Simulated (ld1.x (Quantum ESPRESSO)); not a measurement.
**Scattering properties, PAW potential for Ni**

- Element: nickel
- Generator: ld1.x (Quantum ESPRESSO) 7.5
- Type: PAW
- Functional: revPBE
- Relativity: non-relativistic
- Frozen core: [Ar]
- Valence charge: 10
- Reference configuration: 3d8 4s0 4p0 (charge +2)
- Partial waves: 4s (bound, empty): rcut 1.85, rcutus 2.10 bohr; 4s channel at -0.7 Ry: rcut 1.85, rcutus 2.10 bohr; 4p (bound, empty): rcut 1.75, rcutus 2.00 bohr; 4p channel at 0.55 Ry: rcut 1.75, rcutus 2.00 bohr; 3d (bound): rcut 0.85, rcutus 0.95 bohr; 3d channel at 3.25 Ry: rcut 0.85, rcutus 0.95 bohr
- Local potential: all-electron potential smoothed inside 2.05 bohr (lloc = -1)
- Core correction: Bessel-smoothed model core inside 0.95 bohr
- Augmentation charge: PSQ, inside the norm-conserving radii

The phase is arctan(r·u′/u) with u = r·R(r), unwrapped; energies in Ry, scanned from -4 to 5 Ry. A pole is an energy at which the radial function vanishes at the test radius. The pseudo phase is shifted by a multiple of π to meet the all-electron one at the reference energy, and phase errors are pseudo minus all-electron; the curves can meet again beyond the range given. Levels narrower than the energy grid can be missing from the lists of poles.

| channel | radius (bohr) | reference energy (Ry) | poles, all-electron | poles, pseudo | unbroken range about the reference energy with phases within 0.05 rad | phase error 1 Ry above the reference energy (rad) |
| --- | --- | --- | --- | --- | --- | --- |
| s | 2.31 | -1.56 | 0.85 | 0.84, 4.76 | below 3.4 | -0.000 |
| p | 2.31 | -1.09 | 2.00 | 1.97, 4.68 | below 3.3 | -0.000 |
| d | 2.31 | -2.09 | -1.95, 4.00 | -1.95, 4.00 | the whole range | +0.001 |

Phases in the d channel:

| E (Ry) | all-electron | pseudo |
| --- | --- | --- |
| -4.00 | 1.316 | 1.316 |
| -3.52 | 1.287 | 1.288 |
| -3.04 | 1.240 | 1.240 |
| -2.56 | 1.115 | 1.115 |
| -2.08 | -1.234 | -1.234 |
| -1.60 | -1.784 | -1.784 |
| -1.12 | -1.896 | -1.895 |
| -0.64 | -2.006 | -2.005 |
| -0.16 | -2.175 | -2.173 |
| 0.32 | -2.518 | -2.514 |
| 0.80 | -3.249 | -3.244 |
| 1.28 | -3.980 | -3.978 |
| 1.76 | -4.320 | -4.319 |
| 2.24 | -4.483 | -4.482 |
| 2.72 | -4.577 | -4.576 |
| 3.20 | -4.639 | -4.639 |
| 3.68 | -4.686 | -4.686 |
| 4.16 | -4.725 | -4.725 |
| 4.64 | -4.760 | -4.759 |

Run time: the run behind this took 1.6 s (wall time) on one thread (processor not recorded).
